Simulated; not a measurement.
All-electron atom: Hs II in [Rn] 5f14 6d4 7s1 7p2 (not the ground configuration).

Calculated with a radial shooting solver on a logarithmic mesh with Libxc functionals: Dirac Kohn-Sham, PBEsol, spin-unpolarised, spherical densities, point nucleus; open shells fill j = l - 1/2 first.

Energy parts (eV):
total: -1168849.23
kinetic: 1632376.75
electron-nucleus: -3203891.59
Hartree: 420196.48
exchange-correlation: -17530.87

Orbitals (lengths in bohr, moments of r in powers of bohr):
orbital,occ.,eigenvalue (eV),<1/r>
1s1/2,2,-174455.2,173.8
2s1/2,2,-34833.95,45.83
2p1/2,2,-33707.92,45.49
2p3/2,4,-24845.60,27.52
3s1/2,2,-9234.195,16.13
3p1/2,2,-8733.370,15.95
3p3/2,4,-6607.467,11.15
3d3/2,4,-5888.105,11.06
3d5/2,6,-5510.086,10.30
4s1/2,2,-2584.923,6.858
4p1/2,2,-2351.529,6.716
4p3/2,4,-1754.836,5.083
4d3/2,4,-1409.131,4.916
4d5/2,6,-1309.601,4.646
4f5/2,6,-854.6972,4.426
4f7/2,8,-825.8800,4.325
5s1/2,2,-650.4478,3.146
5p1/2,2,-550.2868,3.021
5p3/2,4,-384.5913,2.387
5d3/2,4,-243.7810,2.178
5d5/2,6,-220.0069,2.066
5f5/2,6,-57.6979,1.649
5f7/2,8,-53.2060,1.604
6s1/2,2,-117.7800,1.356
6p1/2,2,-84.4212,1.234
6p3/2,4,-53.4728,0.9642
6d3/2,4,-17.9036,0.7004
6d5/2,0,-15.6361,0.6522
7s1/2,1,-17.5738,0.5040
7p1/2,2,-10.8468,0.4142
7p3/2,0,-7.6555,0.3293

The highest occupied level is 7p1/2 at -10.847 eV. The configuration is held as typed, so some empty levels lie below it. The density falls to 0.001 e/bohr^3 at r = 4.60 bohr.

Run time: the calculation behind this took 0.18 s (wall time) on one thread (processor not recorded).
